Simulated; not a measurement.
Rh(C5H4Cl)(CO)2 (C₇H₄ClO₂Rh). Total charge 0; triplet. Geometry PBE-D4/def2-SVP; atoms count from 1.

| atom | x (Å) | y (Å) | z (Å) |
| --- | --- | --- | --- |
| Rh1 | 1.068 | 0.011 | 0.095 |
| C2 | -1.428 | -0.232 | 0.760 |
| Cl3 | -1.958 | -1.254 | 2.035 |
| C4 | -1.065 | -0.687 | -0.567 |
| C5 | -0.710 | 0.485 | -1.325 |
| C6 | -0.707 | 1.597 | -0.434 |
| C7 | -1.152 | 1.150 | 0.864 |
| H8 | -1.221 | -1.701 | -0.952 |
| H9 | -0.493 | 0.511 | -2.399 |
| H10 | -0.458 | 2.632 | -0.698 |
| H11 | -1.262 | 1.761 | 1.767 |
| C12 | 2.309 | -0.543 | -1.225 |
| O13 | 3.099 | -1.101 | -1.872 |
| C14 | 1.710 | -0.956 | 1.612 |
| O15 | 2.267 | -1.673 | 2.340 |

In the def2 sets Rh takes a core potential; there is no spin–orbit coupling. At PBE0-D4/def2-TZVP a singlet of charge 0 lies 1.76 eV below the triplet, each at its own geometry.

Estimate the Mulliken populations from the PBE0/def2-TZVP orbitals of the program.


```
atom  charge (e)  spin (α − β)  d electrons
 Rh1        0.35          1.14         7.72
  C2        0.11          0.20            –
 Cl3       -0.08          0.02            –
  C4       -0.17          0.07            –
  C5       -0.25          0.05            –
  C6       -0.11          0.16            –
  C7       -0.19          0.08            –
  H8        0.16         -0.01            –
  H9        0.16          0.00            –
 H10        0.15         -0.01            –
 H11        0.15         -0.01            –
 C12       -0.03          0.11            –
 O13       -0.11          0.02            –
 C14       -0.03          0.12            –
 O15       -0.10          0.05            –
```
Mulliken values depend strongly on the basis.

Where does the spin sit?

Summed by element: Rh 1.14, C 0.79, Cl 0.02, H -0.02, O 0.07, of 2 unpaired in all. Largest on single atoms: Rh1 1.14, C2 0.20, C6 0.16.

And the Mayer bond orders between heavy atoms (over 0.3)?

Rh1–C4 0.42 (2.34 Å); Rh1–C5 0.30 (2.32 Å); Rh1–C6 0.31 (2.44 Å); Rh1–C12 1.08 (1.89 Å); Rh1–C14 1.05 (1.91 Å); C2–Cl3 1.09 (1.72 Å); C2–C4 1.16 (1.45 Å); C2–C7 1.34 (1.41 Å); C4–C5 1.21 (1.44 Å); C5–C6 1.31 (1.42 Å); C6–C7 1.20 (1.44 Å); C12–O13 2.25 (1.16 Å); C14–O15 2.25 (1.16 Å).
